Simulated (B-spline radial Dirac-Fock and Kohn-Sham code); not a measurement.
Scattering functions of Th¹⁰⁺

System: thorium as Th¹⁰⁺, [Xe] 4f14 5d10 6s2.

Level of theory: configuration-average Dirac-Fock orbitals; a radial finite-basis atomic code. f₀ is the Fourier transform of the spherical electron density, S the Waller-Hartree incoherent function, and s = sin θ/λ. The electron scattering factor follows from the Mott-Bethe formula f_e = 0.023934 Å⁻¹·(Z − f₀)/s².

```tsv
s (Å⁻¹)	f₀	S	f_e (Å)
0	80.000	0.000	–
0.08	78.872	1.133	41.614
0.09	78.580	1.414	33.744
0.11	77.903	2.046	23.928
0.13	77.110	2.754	18.254
0.15	76.213	3.517	14.666
0.18	74.693	4.726	11.307
0.21	73.000	5.968	9.226
0.25	70.541	7.619	7.452
0.3	67.269	9.631	6.045
0.35	63.921	11.590	5.095
0.42	59.329	14.287	4.161
0.49	55.033	16.941	3.486
0.59	49.588	20.586	2.779
0.69	44.964	24.005	2.264
0.82	39.984	28.132	1.780
0.97	35.285	32.366	1.392
1.15	30.602	36.574	1.075
1.36	26.030	40.560	0.828
1.61	21.679	44.603	0.631
1.91	17.965	48.869	0.473
2.26	15.266	53.243	0.350
2.68	13.237	57.640	0.256
```

f₀ starts at the number of electrons, 80, and has fallen to half at s ≈ 0.82 Å⁻¹. The sum of ⟨r²⟩ over the electrons is 24.36 bohr². For an ion f_e diverges as s goes to zero, because of the net charge.

Values without a named source are computed, but for edge energies of neutral atoms, which are taken from tables.
